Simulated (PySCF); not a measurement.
Compound: cyclo-(H2SnNMe)2, C2H10N2Sn2.
Bonds: Sn1–N4, Sn1–N9, N4–C5, N4–Sn6, Sn6–N9, N9–C10. Hydrogens: H2, H3 on Sn1; H11, H12, H13 on C5; H7, H8 on Sn6; H14, H15, H16 on C10.

Computed with PBE0-D3(BJ)/def2-SVP geometry optimisation, gas phase, def2 core potentials past Kr (PySCF).

Q: How far are the bound atoms from Sn1?

A: 4 atoms: H3 1.722 Å, H2 1.728 Å, N9 2.050 Å, N4 2.050 Å. The nearest atom not counted as bound is Sn6, at 3.07 Å.

Q: List the angles at Sn1.

A: 
| angle | degrees | distance of the outer atoms (Å) |
| --- | --- | --- |
| H2–Sn1–N9 | 115.9 | 3.21 |
| H2–Sn1–N4 | 115.9 | 3.21 |
| H3–Sn1–N9 | 115.1 | 3.19 |
| H3–Sn1–N4 | 114.9 | 3.18 |
| H2–Sn1–H3 | 110.2 | 2.83 |
| N4–Sn1–N9 | 82.5 | 2.70 |

Q: Describe the arrangement about Sn1 in numbers.

A: Angles from 82.5° to 115.9°; τ4 = (360° − α − β)/141° = 0.91 with α and β the two widest (0 for a square, 1 for a tetrahedron).

Q: What are the other bond lengths?

A: N4–C5, N9–C10 1.438 Å; C5–H11 and 5 like bonds 1.107 Å.

Q: Give some angles away from the centre.

A: Sn1–N4–C5 130.0°, Sn1–N4–Sn6 97.1°.

Q: What are the rotational constants (commonest isotopes, rigid rotor)?

A: A = 1633, B = 833.0, C = 566.4 MHz: an asymmetric top.

Point group: C2v (tolerance 0.08 Å). Charge 0, singlet. No PBE0-D3(BJ)/def2-SVP frequencies stand behind this structure, so it isn't proved a minimum.

One conformer stands for the species.

The PBE0-D3(BJ)/def2-SVP geometry optimisation behind this (16 atoms in its input) needed 4.9 min on one thread of Arm Neoverse V1, with a peak memory of 0.64 GiB. The host was shared, so the time is rough.
